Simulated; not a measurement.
The structure below was handed to an optimiser as a first guess. H4O3Si2 (intended: SMILES O[SiH]1O[SiH2]O1), H7 moved onto O3.

```xyz
9

O      2.2992     0.1505    -0.0081
Si     0.8700    -0.6229    -0.5606
O     -0.3373    -0.6250     0.6582
Si    -1.2610     0.4263    -0.3364
O     -0.0509     0.4291    -1.5544
H      2.6688    -0.4672     0.6719
H     -0.2801    -0.8248     1.6568
H     -2.4964    -0.2203    -0.8043
H     -1.4124     1.7545     0.2769
```
Charge 0, spin multiplicity 1.

The numbers are results of B3LYP (VWN5)/def2-TZVP, restricted as run, not measurements.

After 24 energy evaluations the energy has fallen by 274.3 kJ/mol and it rearranges. Against the start: No longer counted as bonds: Si2–O3 (1.72 → 3.62 Å). The end point (C1): minimum.

Final geometry:
Bond lengths (Å): O1–Si2 1.681, O1–H6 0.964, Si2–O5 1.639, O3–Si4 1.640, O3–H7 0.965, Si4–O5 1.660, Si4–H8 1.473, Si4–H9 1.480; angles (°): Si2–O1–H6 115.9, O1–Si2–O5 99.5, Si4–O3–H7 115.5, O3–Si4–O5 110.8, O3–Si4–H8 107.1, O3–Si4–H9 112.2, O5–Si4–H8 109.1, O5–Si4–H9 106.7, H8–Si4–H9 111.0, Si2–O5–Si4 142.0.

Another start of this set ends 106.2 kJ/mol lower at this level (the intended structure, SMILES O[SiH]1O[SiH2]O1; Cs). Bonds are judged by distance (1.2 times the sum of covalent radii, 1.32 for bridging hydrogen, 1.5 where pieces are held stiffly; atoms across a flat four-ring of two O, N, S or halogen bridges, and doubly bridged s-block atoms, are not joined).
